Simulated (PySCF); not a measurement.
# Computed properties of B(F)2(OH)(NH3) (BF₂H₄NO), SMILES N.OB(F)F (of its parts, which are bonded in the computed structure), neutral, multiplicity 1

B(F)2(OH)(NH3) (BF₂H₄NO), SMILES N.OB(F)F (of its parts, which are bonded in the computed structure), neutral, multiplicity 1. Geometry: B3LYP-D3(BJ)/def2-SVP. Other conformers were not sampled. All values are computed for the isolated molecule unless a solvent is named; none is compared with measurement here.

**Structure.** The optimised structure has Cs symmetry. All 21 harmonic modes at B3LYP-D3(BJ)/def2-SVP (PySCF) are real, so it is a minimum.

**Vibrations.** The strongest infrared lines (harmonic, unscaled, degenerate partners summed) lie at 1278 cm⁻¹ (402 km/mol, B 72 %, O 14 %), 1222 cm⁻¹ (332 km/mol, B 76 %, F 18 %), 1273 cm⁻¹ (207 km/mol, H 78 %, N 18 %). The softest mode is at 67 cm⁻¹ and the zero-point energy is 39.8 kcal/mol.

**Electronic structure.** M06-2X/def2-TZVP (PySCF) places the frontier levels at -10.30 and 0.60 eV, a gap of 10.90 eV, and gives a dipole moment of 4.49 D and a mean polarisability of 28.5 bohr³.

**Excitations.** TDA-PBE0/def2-SVPD (PySCF) has S1 at 7.12 eV (174 nm, f = 0.010, weak); the most intense of the 10 singlets computed lies at 8.87 eV (f = 0.11). T1 (TDA) is at 7.01 eV, about 0.1 eV under S1. No vertical singlet excitation falls in the visible range (under 3.1 eV).

**NMR.** GIAO shifts at HF/pcSseg-1 (PySCF) (non-relativistic, atoms alike by connectivity averaged): ¹H from 1.7 to 3.2 ppm against TMS; ¹⁹F at -123.5 ppm against CFCl3; ¹¹B at -11.9 ppm against BF3.
